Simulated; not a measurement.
Program: an electronic-structure code. Geometries: PBE0-D4/def2-TZVP. ΔE: electronic, gas phase. CBS: MP2 limit from def2 TZ/QZ plus the TZ coupled-cluster correction, frozen cores. This one scheme is used for every species.

Consider the ligand exchange at the Al–C bond: `[CH3][AlH2]` + `C[NH][AlH2]` → `C[N]([AlH2])[AlH2]` + CH₄.

```tsv
species	CCSD(T)/def2-TZVPP energy (Eh)
`[CH3][AlH2]`	-283.01700
`C[NH][AlH2]`	-338.31954
`C[N]([AlH2])[AlH2]`	-580.93438
CH₄	-40.43861
```

Question: Work out ΔE.

Answer: ΔE = (-580.93438) + (-40.43861) − (-283.01700) − (-338.31954) = -0.03645 Eh = -95.7 kJ/mol. CCSD(T)/CBS gives -94.0 kJ/mol.

Largest T1 diagnostic among the species: 0.012.

The D4 term adds −6.9 kJ/mol with B3LYP and −3.8 kJ/mol with PBE0; it sums over pairs of atoms, weighted by their polarisabilities, and B3LYP, whose exchange is more repulsive, gets the larger term. In def2-TZVPP, CCSD(T) changes the Hartree–Fock value by −8.2 kJ/mol (the triples alone add −2.5 kJ/mol) and MP2 changes it by −11.9 kJ/mol.

B3LYP here is the variant with VWN-RPA as its local correlation; programs differ in this.

Wall-clock times of runs on species here (5 to 11 atoms): PBE0-D4/def2-TZVPP single point (4 runs), 0.25 to 4.8 s each; PBE0-D4/def2-TZVP vibrational analysis (4 runs), 1.7 s to 3.5 min each. They ran on 2 threads of Arm Neoverse V1 (where recorded). Some hosts were shared, so the times are rough. The program was a development build.
